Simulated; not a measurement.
Reactions of C3HF5, SMILES `FC(F)=C(F)C(F)F`.

Program: an electronic-structure code. Geometries: PBE0-D4/def2-TZVP. ΔE: electronic, gas phase. CBS: MP2 limit from def2 TZ/QZ plus the TZ coupled-cluster correction, frozen cores. This one scheme is used for every species, atoms too. For atomizations the MP2-based limit and the directly extrapolated one differ by several kJ/mol either way, and by 10 to 25 for some Ge, Se and Sn compounds, so smaller differences from it don't rank the levels. Double bonds are as drawn, so ΔE can hold a change between cis and trans. Open shells (•) are unrestricted, without spin–orbit coupling. Spin–orbit coupling would lower the free atoms: a little for C, F. One conformer a species, not always the lowest.

Task: Order these by ΔE at CCSD(T)/CBS, lowest first. (Estimate.)
A. `FC(F)=C(F)C(F)F` → `F/C=C(\F)C(F)(F)F`
B. `FC(F)=C(F)C(F)F` → 3 C• + 5 F• + H•
C. `FC(F)=C(F)C(F)F` → tetrafluoroethylene + `[CH]F`
D. `FC(F)=C(F)C(F)F` + `C[SiH2]O` → `C[SiH2]OC(F)F` + `FC=C(F)F`
E. `FC(F)=C(F)C(F)F` → `FC1C(F)(F)C1(F)F`
F. `FC(F)=C(F)C(F)F` → `F[C]F` + `FC=C(F)F`
G. `FC(F)=C(F)C(F)F` + H₂ → `F/C=C(\F)C(F)F` + H–F
H. `FC(F)=C(F)C(F)F` + H₂ → `FCC(F)=C(F)F` + H–F

Result: G (-107.2 kJ/mol), H (-84.3 kJ/mol), A (-48.9 kJ/mol), D (-10.2 kJ/mol), E (+81.2 kJ/mol), F (+241.1 kJ/mol), C (+411.9 kJ/mol), B (+3758.0 kJ/mol).

Largest T1 diagnostic: 0.018, for `[CH]F`.

Wall times of runs on species here (2 to 12 atoms): PBE0-D4/def2-TZVP relaxation (13 runs), 0.15 to 41 s each; PBE0-D4/def2-TZVP vibrational analysis (12 runs), 0.15 s to 3.2 min each. They ran on 2 to 8 threads of various AMD EPYC and Arm Neoverse processors (where recorded). Some hosts were shared, so the times are rough. The program was a development build.
